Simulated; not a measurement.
`C[O][GeH]([NH2])[Cl]` + CH₃SH → `C[O][GeH]([Cl])[S]C` + NH₃  (ligand exchange at a Ge–N bond)

Calculated with an electronic-structure code (gas phase, PBE0-D4/def2-TZVP geometries, no zero-point term in ΔE). CCSD(T)/CBS is the MP2 limit (def2-TZVPP, def2-QZVPP) plus CCSD(T) − MP2 in def2-TZVPP, frozen cores. This one scheme is used for every species. For Ge outer-core shells are correlated without core-valence functions, which leaves a few kJ/mol of doubt a bond. Scalar relativity is left out up to krypton. Each species was taken in one conformer, which may not be the lowest.

`C[O][GeH]([NH2])[Cl]`:

```xyz
11

C    -0.196   -1.761    0.334
O    -0.983   -0.699   -0.167
Ge   -0.456    0.952    0.150
N     1.173    1.177   -0.618
Cl   -2.018    2.121   -0.751
H    -0.637   -2.693   -0.023
H    -0.191   -1.784    1.431
H     0.840   -1.707   -0.018
H    -0.375    1.289    1.643
H     1.185    1.080   -1.624
H     1.657    2.024   -0.357
```

CH₃SH:

Z-matrix (Å, degrees):
```
C
S 1 1.806
H 1 1.089 2 111.5
H 1 1.089 2 111.5 3 -123.8
H 1 1.090 2 106.2 3 118.1
H 2 1.342 1 97.1 3 61.9
```

`C[O][GeH]([Cl])[S]C`:

```xyz
13

C     1.956    0.661   -0.033
O     0.920    0.543   -0.988
Ge   -0.078   -0.910   -1.025
Cl    1.172   -2.629   -1.335
S    -1.060   -1.243    0.912
C    -2.001    0.312    0.979
H     1.598    0.466    0.985
H     2.334    1.684   -0.082
H     2.778   -0.028   -0.250
H    -1.017   -0.708   -2.216
H    -2.743    0.363    0.182
H    -1.341    1.176    0.933
H    -2.519    0.313    1.938
```

NH₃:

Z-matrix (Å, degrees):
```
N
H 1 1.013
H 1 1.013 2 107.1
H 1 1.013 2 107.1 3 -114.5
```

```
               species  CCSD(T)/CBS(def2) energy (Eh)
`C[O][GeH]([NH2])[Cl]`                    -2707.50098
                 CH₃SH                     -438.22835
 `C[O][GeH]([Cl])[S]C`                    -3089.23666
                   NH₃                      -56.50880
```

Problem. Work out ΔE.

Solution. ΔE = (-3089.23666) + (-56.50880) − (-2707.50098) − (-438.22835) = -0.01613 Eh = -42.3 kJ/mol.

Largest T1 diagnostic among the species: 0.011.

In def2-TZVPP, CCSD(T) changes the Hartree–Fock value by −15.2 kJ/mol (the triples alone add −3.8 kJ/mol) and MP2 changes it by −20.0 kJ/mol. From PBE to PBE0 (25 % exact exchange), in def2-TZVPP and without D4, ΔE moves by +3.2 kJ/mol. The D4 term adds −10.0 kJ/mol with B3LYP and −5.8 kJ/mol with PBE0; it sums over pairs of atoms, weighted by their polarisabilities, and B3LYP, whose exchange is more repulsive, gets the larger term.

B3LYP here is the variant with VWN-RPA as its local correlation; programs differ in this.

Wall times of runs on species here (4 to 13 atoms): PBE0-D4/def2-TZVPP single point (4 runs), 0.35 to 6 s each on 2 to 4 threads, plus one NVIDIA H100 GPU for one of the runs; CCSD(T)/def2-TZVPP single point (4 runs), 1.4 to 7 s each on 2 to 4 threads, plus one NVIDIA H100 GPU for 2 of the runs; MP2/def2-QZVPP single point (2 runs), 5.5 to 8.5 s each on one NVIDIA H100 GPU, with 2 threads; PBE0-D4/def2-TZVP vibrational analysis (2 runs), 7.5 s each on 2 to 4 threads; CCSD(T)/def2-QZVPP single point (2 runs), 10 to 14 s each on 2 to 4 threads; PBE0-D4/def2-TZVP relaxation (4 runs), 2.4 to 42 s each on 2 to 4 threads, plus one NVIDIA H100 GPU for 2 of the runs. They ran on AMD EPYC 7R13 or Intel Xeon 6975P-C. The hosts and some GPUs were shared, so the times are rough. The program was a development build.
